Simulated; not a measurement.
Species: the iron ion Fe3+. Configuration: [Ne] 3s2 3p5.75 3d5 4p0.25 (fractional occupations, a model configuration). All-electron calculation, scalar-relativistic Kohn-Sham, r2SCAN, spin-polarised, spherical densities, finite nucleus; open shells are filled with parallel spins first; meta-GGA in the generalised Kohn-Sham scheme; Fermi nuclear charge, rms radius 3.7377 fm. Program: a radial shooting solver on a logarithmic mesh with Libxc functionals.

Normalised radial functions P(r) = r R(r), r in bohr:

```
   r/bohr * 3p up (the largest magnitude, 1.17, reaches the edge; | marks zero)
 0.008303                             *
  0.01239                             |*
  0.01848                             |*
  0.02757                             |  *
  0.04113                             |    *
  0.06086                             |       *
   0.0908                             |           *
   0.1355                             |             *
   0.2021                             |          *
   0.2991                             *
   0.4461            *                |
   0.6656  *                          |
   0.9929       *                     |
    1.469                   *         |
    2.192                           * |
     3.27                             *
    4.879                             *
     7.22                             *
```

3p up: eigenvalue -104.31 eV, 1 radial node at r = 0.298 bohr, <r> = 0.838 bohr, 90 % of the charge inside 1.28 bohr.

Run time: the run behind this needed 0.14 s of wall time on one thread (processor not recorded).
